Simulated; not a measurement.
```yaml
crystal:
  periodic: [false, false, false]
  atoms:
    - {symbol: C, position_ang: [-0.660272, -1.013741, -0.396863]}
    - {symbol: Br, position_ang: [-1.635442, -2.512293, -0.982843]}
    - {symbol: Co, position_ang: [1.171857, -0.805568, 0.038796]}
    - {symbol: C, position_ang: [2.295819, 0.273178, 0.968688]}
    - {symbol: O, position_ang: [2.998217, 0.954846, 1.583444]}
    - {symbol: C, position_ang: [1.958938, -0.854356, -1.533611]}
    - {symbol: O, position_ang: [2.534732, -0.943893, -2.535489]}
    - {symbol: C, position_ang: [1.513121, -2.469638, 0.581008]}
    - {symbol: O, position_ang: [1.759924, -3.560471, 0.871743]}
    - {symbol: Co, position_ang: [-0.847339, 0.078210, 1.140095]}
    - {symbol: C, position_ang: [-0.264253, -0.960557, 2.434463]}
    - {symbol: O, position_ang: [0.048302, -1.622872, 3.332775]}
    - {symbol: C, position_ang: [-2.602546, -0.106473, 1.394375]}
    - {symbol: O, position_ang: [-3.726382, -0.272335, 1.606110]}
    - {symbol: C, position_ang: [-0.411348, 1.720802, 1.775480]}
    - {symbol: O, position_ang: [-0.146861, 2.778365, 2.159607]}
    - {symbol: Co, position_ang: [-0.358740, 0.675385, -1.200063]}
    - {symbol: C, position_ang: [-1.917177, 1.474354, -1.035009]}
    - {symbol: O, position_ang: [-2.937807, 2.023024, -1.010757]}
    - {symbol: C, position_ang: [-0.467629, 0.187347, -2.911679]}
    - {symbol: O, position_ang: [-0.601802, -0.106574, -4.021167]}
    - {symbol: C, position_ang: [0.776404, 2.089561, -1.144608]}
    - {symbol: O, position_ang: [1.520294, 2.973689, -1.114485]}
basis:
  gaussian: {orbitals: def2-mTZVP, fitting: {mean_field: def2-universal-jkfit}, nuclear_model: gaussian}
total_charge: -1
magnetization: {spin_polarized: true, initial_magnetization: 1}
hamiltonian: {xc: {name: r2SCAN50}}
output: {forces: true}
```

```sh
$ dft run in.yaml --threads 2 --pin off --events-out ev --progress --plain --max-ram 22528MiB --backend cuda --devices 0, --max-vram 18GiB
```

It prints (some lines left out):

```
Functional definition: r2SCAN50
  name "r2SCAN50"
  cite "Bursch, Neugebauer, Ehlert & Grimme, J. Chem. Phys. 156, 134105 (2022) doi:10.1063/5.0086040"
  cite "Furness, Kaplan, Ning, Perdew & Sun, J. Phys. Chem. Lett. 11, 8208 (2020) doi:10.1021/acs.jpclett.0c02405"
  cite "Furness, Kaplan, Ning, Perdew & Sun, J. Phys. Chem. Lett. 11, 9248 (2020) doi:10.1021/acs.jpclett.0c03077"
  parent r2scan
  parameter a = 0.5
  parameter k0 = 0.174
  parameter k1 = 0.065
  parameter a1 = 4.9479
  exchange = (1 - a)*r2scan_x(k0 = k0, k1 = k1, a1 = a1) + a*exact_x
  correlation = r2scan_c
2501 factors; integrals over basis functions are off by at most 8.7e-1 eV
mean field evaluation 1: about -211664.7190 eV, gradient 1.1e2 eV
mean field evaluation 2: about -210711.6856 eV, gradient 5.8e2 eV
mean field evaluation 4: about -211694.3303 eV, gradient 2.2e1 eV
mean field evaluation 8: about -211696.4071 eV, gradient 5.3e0 eV
mean field evaluation 16: about -211697.0398 eV, gradient 2.7e-1 eV
mean field evaluation 32: about -211570.4104 eV, gradient 2.5e2 eV
mean field evaluation 64: about -211532.5335 eV, gradient 2.6e2 eV
mean field evaluation 96: about -211509.4054 eV, gradient 2.6e2 eV
mean field evaluation 128: about -211579.4166 eV, gradient 2.5e2 eV
mean field evaluation 160: about -211532.4973 eV, gradient 2.6e2 eV
mean field evaluation 192: about -211589.6319 eV, gradient 2.0e2 eV
mean field evaluation 224: about -211696.8285 eV, gradient 2.1e0 eV
mean field evaluation 256: about -211696.9733 eV, gradient 6.8e-4 eV
mean field evaluation 288: about -211696.9714 eV, gradient 1.3e-1 eV
mean field evaluation 320: about -211696.9733 eV, gradient 1.0e-4 eV
mean field evaluation 352: about -211697.0261 eV, gradient 5.5e-1 eV
mean field evaluation 384: about -211695.7538 eV, gradient 3.4e0 eV
mean field -211697.04453538 eV, -7779.7228932648 hartree, gradient 5.2e-5 eV, S^2 2.497616; 12 other end points of the search recorded, 0 dependent functions left out
the calculation of the forces begins
reference -211697.04454682 eV, -7779.7228936850 hartree; 125, 124 occupied and 416, 417 virtual orbitals, 2501 factors
Total energy: -211697.04454682 eV, -7779.7228936850 hartree
Atom 0 at    -0.660272    -1.013741    -0.396863 Å, force    -0.288357    -0.444015    -0.173497 eV/Å
Atom 1 at    -1.635442    -2.512293    -0.982843 Å, force    -0.151265    -0.230885    -0.090627 eV/Å
Atom 2 at     1.171857    -0.805568     0.038796 Å, force     1.091074    -0.475514     0.584293 eV/Å
Atom 3 at     2.295819     0.273178     0.968688 Å, force     1.629300     1.686380     1.588601 eV/Å
Atom 4 at     2.998217     0.954846     1.583444 Å, force    -1.645739    -1.567158    -1.457255 eV/Å
Atom 5 at     1.958938    -0.854356    -1.533611 Å, force     1.671624    -0.096120    -3.180375 eV/Å
Atom 6 at     2.534732    -0.943893    -2.535489 Å, force    -1.194301     0.204759     2.039421 eV/Å
Atom 7 at     1.513121    -2.469638     0.581008 Å, force     0.428560    -3.222444     1.332898 eV/Å
Atom 8 at     1.759924    -3.560471     0.871743 Å, force    -0.570677     2.903166    -0.899174 eV/Å
Atom 9 at    -0.847339     0.078210     1.140095 Å, force    -0.787639     0.647933     0.846553 eV/Å
Atom 10 at    -0.264253    -0.960557     2.434463 Å, force     1.175034    -2.073432     2.692942 eV/Å
Atom 11 at     0.048302    -1.622872     3.332775 Å, force    -0.614671     1.351549    -1.852160 eV/Å
Atom 12 at    -2.602546    -0.106473     1.394375 Å, force    -3.503442    -0.206434     0.177653 eV/Å
Atom 13 at    -3.726382    -0.272335     1.606110 Å, force     3.038371     0.368449    -0.439431 eV/Å
Atom 14 at    -0.411348     1.720802     1.775480 Å, force     0.634730     2.634294     0.823466 eV/Å
Atom 15 at    -0.146861     2.778365     2.159607 Å, force    -0.585806    -2.478583    -0.895621 eV/Å
Atom 16 at    -0.358740     0.675385    -1.200063 Å, force     0.272339     0.712333    -1.085236 eV/Å
Atom 17 at    -1.917177     1.474354    -1.035009 Å, force    -3.159974     1.686758     0.301350 eV/Å
Atom 18 at    -2.937807     2.023024    -1.010757 Å, force     2.088208    -1.126275    -0.021454 eV/Å
Atom 19 at    -0.467629     0.187347    -2.911679 Å, force     0.073490    -1.171743    -3.309864 eV/Å
Atom 20 at    -0.601802    -0.106574    -4.021167 Å, force     0.232306     0.867844     2.958339 eV/Å
Atom 21 at     0.776404     2.089561    -1.144608 Å, force     1.914802     2.083595     0.100415 eV/Å
Atom 22 at     1.520294     2.973689    -1.114485 Å, force    -1.747967    -2.054457    -0.041237 eV/Å
Dipole moment:    -0.115926    -0.178010    -0.069160 e Å
```

It took 2.6 min on 2 threads of AMD EPYC 7R13 on a shared host and a share (18 GiB) of an NVIDIA H100 80GB HBM3, peak host memory 1.9 GiB.

The highest occupied level of an anion often lies above zero with these methods, and sets without diffuse functions describe the outer electron poorly. The charge -1 doublet is spin-contaminated (final ⟨S²⟩ up to 2.50, 0.75 for a pure state).

The dipole of an ion depends on the origin.
